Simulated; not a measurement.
Sm3+, configuration [Xe] 4f5 (the NIST ground configuration). Calculated with a radial shooting solver on a logarithmic mesh with Libxc functionals: Dirac Kohn-Sham, PBE, spin-unpolarised, spherical densities, finite nucleus; open shells fill j = l - 1/2 first; Fermi nuclear charge, rms radius 5.0819 fm.

Radial electron density D(r) = 4 pi r^2 rho(r):

r (bohr)  D(r) (e/bohr)
0.001074          4.127
0.001421          6.516
0.001866          10.02
0.002468          15.32
0.003266          22.86
0.004322          33.05
0.005672          45.42
0.007505          59.73
0.00993           73.23
0.01314           82.30
0.01725           83.87
0.02282           78.72
0.03019           74.08
0.03995           80.27
0.05244           97.19
0.06938           108.6
0.0918            97.79
0.1215            81.78
0.1594            88.05
0.2109            94.00
0.2791            64.75
0.3693            38.54
0.4886            43.63
0.6414            40.17
0.8486            21.99
1.123             12.35
1.486             8.517
1.95              4.045
2.58             0.9686
3.414            0.1052
4.517          0.004211

D(r) has 4 maxima, at r = 0.0159, 0.0699, 0.196, 0.538 bohr, and minima at 0.0307, 0.129, 0.391 bohr, inside which lie 2.02, 11.22, 29.23 electrons.

Cost: the calculation behind this took 0.15 s on one thread (processor not recorded).
